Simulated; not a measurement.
Problem. Hs III, configuration [Hg] 5f14 6p5.5 6d5 7s1 7p0.5 (fractional occupations, a model configuration). All-electron calculation, Dirac Kohn-Sham, BP86, spin-unpolarised, spherical densities, finite nucleus; open shells fill j = l - 1/2 first; Fermi nuclear charge, rms radius 5.97 fm (estimated from 0.836 A^(1/3) + 0.57 fm). Program: a radial shooting solver on a logarithmic mesh with Libxc functionals.

Spin-orbit splittings of the eigenvalues, e(l+1/2) - e(l-1/2), with zeta = 2 splitting/(2l+1) and mean radii in bohr:

| shell | occ. | splitting (eV) | zeta (eV) | <r> j=l-1/2 | <r> j=l+1/2 |
|---|---|---|---|---|---|
| 2p | 6 | 8835 | 5890 | 0.03386 | 0.04654 |
| 3p | 6 | 2118 | 1412 | 0.1056 | 0.1282 |
| 3d | 10 | 378.3 | 151.3 | 0.1095 | 0.1158 |
| 4p | 6 | 594.2 | 396.1 | 0.2404 | 0.2822 |
| 4d | 10 | 99.62 | 39.85 | 0.2741 | 0.2855 |
| 4f | 14 | ? | ? | 0.2655 | 0.2708 |
| 5p | 6 | 164.7 | 109.8 | 0.4980 | 0.5823 |
| 5d | 10 | 23.77 | 9.507 | 0.6224 | 0.6489 |
| 5f | 14 | 4.504 | 1.287 | 0.7916 | 0.8119 |
| 6p | 5.5 | 30.87 | 20.58 | 1.109 | 1.350 |
| 6d | 5 | 2.346 | 0.9385 | 1.804 | 1.916 |
| 7p | 0.5 | 3.867 | 2.578 | 2.880 | 3.455 |

Estimate the 4f splitting.

Solution. 28.84 eV (zeta = 8.240 eV).

Timing: the run behind this took 0.31 s of wall time on one thread (processor not recorded).
